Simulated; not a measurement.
Results of a calculation; reference values are marked as such.
Species: the neptunium ion Np22+. Configuration: [Kr] 4d10 4f14 5s2 5p4 5d3 6s2 (not the ground configuration). Level of theory: scalar-relativistic Kohn-Sham, PBE, spin-polarised, spherical densities, finite nucleus; open shells are filled with parallel spins first (spin-orbit coupling, left out, can overturn this in heavy ions); Fermi nuclear charge, rms radius 5.7436 fm (a radial shooting solver on a logarithmic mesh with Libxc functionals).

Normalised radial functions P(r) = r R(r), r in bohr:

```
   r/bohr * 5p down, o 6s down, + 6p up (the largest magnitude, 1.39, reaches the edge; | marks zero, & curves that meet)
 0.002501                             +* o
 0.003821                             |&  o
 0.005793                             |+* o
 0.008852                             | +&
  0.01342                             |o + *
   0.0205                          o  |    +  *
  0.03108                        o    |    +   *
   0.0475                         o   |  + *
    0.072                        * +  |  o
     0.11                 *   +       |       o
   0.1668                           o &
   0.2548                  o          |         +      *
   0.3863                           + |*    o
   0.5903  *            +             |           o
   0.8948         *  o                |          +
    1.367           o              *  |                    +
    2.073                          o  *   +
    3.167                             &
```

5p down: eigenvalue -682.50 eV, 3 radial nodes at r = 0.0588, 0.168, 0.393 bohr, <r> = 0.684 bohr, 90 % of the charge inside 0.961 bohr. 6s down: eigenvalue -430.33 eV, 5 radial nodes at r = 0.0151, 0.0621, 0.159, 0.345, 0.712 bohr, <r> = 1.10 bohr, 90 % of the charge inside 1.51 bohr. 6p up (empty): eigenvalue -383.39 eV, 4 radial nodes at r = 0.0585, 0.165, 0.372, 0.780 bohr, <r> = 1.19 bohr, 90 % of the charge inside 1.64 bohr.

The run behind this needed 0.29 s (wall time) on one thread (processor not recorded).
